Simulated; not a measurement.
The numbers below are computed, except where a source is named.
Species: Pa44+. Configuration: [Kr] 4d10 4f1. Code: a radial shooting solver on a logarithmic mesh with Libxc functionals. Model: scalar-relativistic Kohn-Sham, LDA (Slater exchange, VWN5 correlation), spin-polarised, spherical densities, finite nucleus; open shells are filled with parallel spins first (spin-orbit coupling, left out, can overturn this in heavy ions); Fermi nuclear charge, rms radius 5.6995 fm.

Radial electron density D(r) = 4 pi r^2 rho(r):

```
   r/bohr * D(r) (the largest magnitude, 178, reaches the edge; | marks zero)
 0.001133 |       *
  0.00144 |         *
 0.001831 |             *
 0.002327 |                 *
 0.002958 |                      *
 0.003761 |                           *
 0.004781 |                                *
 0.006078 |                                     *
 0.007726 |                                       *
 0.009822 |                                       *
  0.01249 |                                     *
  0.01587 |                                   *
  0.02018 |                                   *
  0.02545 |                                        *
  0.03235 |                                                 *
  0.04113 |                                                      *
  0.05228 |                                                   *
  0.06646 |                                             *
  0.08449 |                                            *
   0.1074 |                                                  *
   0.1365 |                                               *
   0.1736 |                               *
   0.2207 |                      *
   0.2805 |                         *
   0.3566 |                     *
   0.4533 |        *
   0.5763 | *
   0.7326 *
   0.9314 *
```

D(r) has 4 maxima, at r = 0.00878, 0.0431, 0.116, 0.297 bohr, and minima at 0.0176, 0.0761, 0.222 bohr, inside which lie 1.85, 10.91, 29.20 electrons.

The calculation behind this needed 0.2 s of wall time on one thread (processor not recorded).
